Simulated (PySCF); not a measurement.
Here is a job for PySCF.
```python
from pyscf import gto, scf, dft

mol = gto.M(
    atom='''
C     1.94992497    0.12508744    0.17086557
N     0.61912126   -0.05539129    0.57973549
C    -0.48555489   -0.01749503   -0.11971086
C    -1.77260668   -0.24873448    0.61384583
O    -0.39588964    0.20469054   -1.33445799
H     2.12504463    1.12465054   -0.24197098
H     2.55930344    0.02011811    1.07335098
H     2.27051039   -0.63986252   -0.54495631
H    -2.41845304   -1.31120576    0.06319635
H    -2.41003435    0.62605013    0.50376354
H    -1.57285235   -0.43517756    1.66399865
''',
    basis='6-31g',
    spin=1,
    verbose=4,
)

mf = dft.UKS(mol)
mf.xc = 'pbe0'
mf.kernel()
mo_i, mo_e, stable_i, stable_e = mf.stability(internal=True, external=False, return_status=True, nroots=6, tol=1e-6)
print('internally stable:', stable_i, ' externally stable:', stable_e)
if not stable_i:
    umf = mf.copy()
    umf.scf_summary = {}
    umf.kernel(umf.make_rdm1(mo_i, mf.mo_occ))
```

### Question
What does this run give for the number of basis functions, HOMO energy, <S^2>, Mulliken (on the basis functions themselves) charges in atom order, total energy?

### Answer

```
Property                                                                                                                                                              Value
------------------------------------------------------------------  -------------------------------------------------------------------------------------------------------
number of basis functions                                                                                                                                                57
HOMO energy                                                                                                                                                        -6.90 eV
<S^2>                                                                                                                                                                 0.756
Mulliken (on the basis functions themselves) charges in atom order  C1 -0.35, N2 -0.37, C3 0.49, C4 -0.50, O5 -0.42, H6 0.20, H7 0.20, H8 0.21, H9 0.15, H10 0.21, H11 0.19
total energy                                                                                                                                                   -247.4418 Eh
```

These values belong to the state on which the SCF converged, which isn't shown to be the lowest.

### Question
Roughly what does it cost on one core?

### Answer
roughly 50 core-seconds.
